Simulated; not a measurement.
Consider the formal exchange of groups at a B–Al bond: `C=N[BH][AlH][NH2]` + `CCl` → `C=NBCCl` + `[NH2][AlH2]`.

Computed with an electronic-structure code on PBE0-D4/def2-TZVP structures; ΔE is electronic, products minus reactants. CCSD(T)/CBS adds triple-zeta CCSD(T) − MP2 to the extrapolated MP2 energy (def2 sets, frozen cores). This one scheme is used for every species. Functionals use def2-TZVPP. One conformer a species, not always the lowest.

```json
{"level": "r2SCAN-D4", "ΔE (kcal/mol)": "-2.2"}
{"level": "ωB97M-V", "ΔE (kcal/mol)": "-5.4"}
{"level": "PBE", "ΔE (kcal/mol)": "-0.2"}
{"level": "r2SCAN", "ΔE (kcal/mol)": "-2.1"}
{"level": "SCS-MP2/def2-TZVPP", "ΔE (kcal/mol)": "-5.6"}
{"level": "HF/def2-QZVPP", "ΔE (kcal/mol)": "-7.5"}
{"level": "MP2/CBS(def2)", "ΔE (kcal/mol)": "-5.5"}
{"level": "CCSD/CBS(def2)", "ΔE (kcal/mol)": "-4.8"}
```

Task: What does CCSD(T)/CBS give? (Best estimate.)

Result: Computed: -4.1 kcal/mol. The listed levels differ from it by 1.9, -1.3, 3.9, 2.0, -1.5, -3.4, -1.4, -0.7 kcal/mol.

Largest T1 diagnostic among the species: 0.017.

In def2-TZVPP, CCSD(T) changes the Hartree–Fock value by +3.5 kcal/mol (the triples alone add +0.7 kcal/mol) and MP2 changes it by +2.1 kcal/mol. From PBE to PBE0 (25 % exact exchange), in def2-TZVPP and without D4, ΔE moves by −1.9 kcal/mol.

CCSD(T)/CBS has its own doubt, a few kJ/mol and more with outer-core shells, so smaller differences from it don't rank the levels.

Wall times of runs on species here (5 to 11 atoms): PBE0-D4/def2-TZVPP single point (4 runs), 1.3 to 2.2 s each on 2 to 4 threads; CCSD(T)/def2-QZVPP single point (2 runs), 28 to 77 s each on 2 threads. The processor was Intel Xeon 6975P-C (where recorded). Some hosts were shared, so the times are rough. The program was a development build.
